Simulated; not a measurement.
The nobelium ion No7+, 95 electrons, occupied as [Rn] 5f9 (the NIST ground configuration). Method: Dirac Kohn-Sham, BLYP, spin-unpolarised, spherical densities, point nucleus; open shells fill j = l - 1/2 first; computed with a radial shooting solver on a logarithmic mesh with Libxc functionals.

Normalised radial functions P(r) = r R(r) (large component), r in bohr:

r	5d3/2	5d5/2	5f5/2
0.001351	0.0003	0.0001	0.0000
0.002081	0.0007	0.0002	0.0000
0.00323	0.0018	0.0007	0.0000
0.004976	0.0048	0.0024	0.0000
0.007665	0.0130	0.0077	0.0001
0.01181	0.0345	0.0237	0.0006
0.01819	0.0881	0.0672	0.0028
0.02801	0.2050	0.1703	0.0113
0.04315	0.4030	0.3594	0.0418
0.067	0.5821	0.5589	0.1355
0.1032	0.3935	0.4353	0.3392
0.159	-0.3625	-0.2745	0.5919
0.2448	-0.8031	-0.8014	0.5442
0.3771	0.2108	0.0865	-0.1423
0.5809	1.3734	1.3098	-0.9914
0.8948	0.9984	1.0498	-1.0978
1.389	0.2341	0.2719	-0.5726
2.14	0.0159	0.0210	-0.1417
3.297	0.0002	0.0003	-0.0120

5d3/2: eigenvalue -267.66 eV, 2 radial nodes at r = 0.133, 0.355 bohr, <r> = 0.691 bohr, 90 % of the charge inside 0.999 bohr. 5d5/2: eigenvalue -250.91 eV, 2 radial nodes at r = 0.138, 0.368 bohr, <r> = 0.717 bohr, 90 % of the charge inside 1.04 bohr. 5f5/2: eigenvalue -113.27 eV, 1 radial node at r = 0.353 bohr, <r> = 0.895 bohr, 90 % of the charge inside 1.36 bohr.

Cost: the run behind this needed 0.23 s of wall time on one thread (processor not recorded).
